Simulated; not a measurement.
cis-V(THF)2Br4 (C8H16Br4O2V), 31 atoms. Hardware: 4 threads of AMD EPYC 7R13 on a shared host and a share (37 GiB) of an NVIDIA H100 80GB HBM3.

Correlated methods freeze 51 core orbitals; core or outer-core shells of Br, V are correlated, in sets that lack core-valence functions. Single mean-field runs in def2-TZVP are fitted with def2-universal-jkfit.

Problem. How many basis functions does each of these runs have, and roughly what does it cost? ωB97M-V/def2-TZVP, charge 0 doublet, energy, from earlier orbitals; PBE-D4/def2-SVP, charge 0 doublet, relaxation, 16 steps; PBE-D4/def2-SVP, charge 0 doublet, energy, from earlier orbitals; HF/STO-3G, charge 0 doublet, energy; PBE0-D4/def2-TZVP, charge 0 doublet, energy, from earlier orbitals; MP2/def2-TZVP, charge 0 doublet, energy, from earlier orbitals; r2SCAN-D4/def2-TZVP, charge 0 doublet, energy, from earlier orbitals; PBE0-D4/def2-SVP, charge 0 doublet, energy, from earlier orbitals; PBE-D4/def2-TZVP, charge 0 doublet, energy and forces, from earlier orbitals.

Solution. Other jobs shared the machine, so times can vary by a factor of up to 3.

| run | functions | fitting or Cholesky vectors | wall time | peak host memory (GiB) |
| --- | --- | --- | --- | --- |
| HF/STO-3G, charge 0 doublet, energy | 156 | 1965 | 2.5 s | 0.84 |
| PBE-D4/def2-SVP, charge 0 doublet, energy, from earlier orbitals | 379 | 4240 | 7.5 s | 1.2 |
| PBE-D4/def2-TZVP, charge 0 doublet, energy and forces, from earlier orbitals | 643 | 2370 | 9 s | 1.3 |
| PBE0-D4/def2-SVP, charge 0 doublet, energy, from earlier orbitals | 379 | 3843 | 10 s | 1.1 |
| r2SCAN-D4/def2-TZVP, charge 0 doublet, energy, from earlier orbitals | 643 | 2370 | 11 s | 1.5 |
| PBE0-D4/def2-TZVP, charge 0 doublet, energy, from earlier orbitals | 643 | 2370 | 13 s | 1.3 |
| MP2/def2-TZVP, charge 0 doublet, energy, from earlier orbitals | 643 | 4499 | 16 s | 1.3 |
| ωB97M-V/def2-TZVP, charge 0 doublet, energy, from earlier orbitals | 643 | 2370 | 33 s | 1.9 |
| PBE-D4/def2-SVP, charge 0 doublet, relaxation, 16 steps | 379 | 4240 | 86 s | 1.1 |
